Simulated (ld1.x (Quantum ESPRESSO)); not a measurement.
francium (Fr): TM pseudisation with PBE, scalar-relativistic reference atom.

Fr, norm-conserving Troullier–Martins (Kleinman–Bylander form), made with ld1.x (Quantum ESPRESSO) 7.5 (PBE, scalar-relativistic). Core [Xe] 4f14 5d10, reference 6s2 6p6 6d0 7s0 7p0 (charge +1). Waves: 6s (bound): rc 1.95 bohr; 6d (bound, empty): rc 3.60 bohr; 6p (bound): rc 3.50 bohr. Local part: the p channel. Core correction: a·sin(br)/r model core inside 1.80 bohr.

All-electron outer shells of the reference configuration (PBE, scalar-relativistic, ld1.x):

| shell | level (eV) | outermost node (bohr) | outermost maximum (bohr) |
| --- | --- | --- | --- |
| 5d | -62.92 | 0.47 | 0.90 |
| 6s | -33.74 | 0.88 | 1.58 |
| 6p | -17.41 | 1.01 | 1.93 |
| 7s | -5.94 | 2.10 | 4.14 |
| 6d | -4.06 | 1.28 | 3.27 |
| 7p | -3.34 | 2.70 | 5.52 |

Does the generator finish with these settings?

Yes, a potential is produced.

Estimate the cutoffs (Ry, on a coarse ladder) from which the occupation-weighted sum of valence levels, in a spherical-Bessel basis at the reference potential, stays within 10 and 1 mRy of its value at 400 Ry.

35 Ry and 60 Ry.

What does a ghost test show?

Ghost state, extra bound levels that the all-electron valence spectrum of the same l lacks: s at -11.0 eV. A true bound ghost makes a file unfit for plane-wave use. The logarithmic derivative shows an extra or strongly shifted pseudo pole above the reference energy (s near -0.71 Ry).

Which valence shell sets the plane-wave cutoff?

6s: its level needs 45 Ry to come within 1 mRy, against 8 Ry for 6p.

Its largest configuration-test error is -1.1 meV (6s2 6p6 6d1 7s0 7p0). 6 of 7 tests not solved or not reliable. Not counted: 6s2 6p5 6d0 7s1 7p0 (solver errors, printed error -2.3 eV); 6s1 6p6 6d0 7s1 7p0 (solver errors, printed error -2.3 eV); 6s2 6p6 6d0 7s1 7p0 (solver errors, printed error -1.9 eV); 3 more.

The run behind this took 2.1 s of wall time on one thread (processor not recorded).
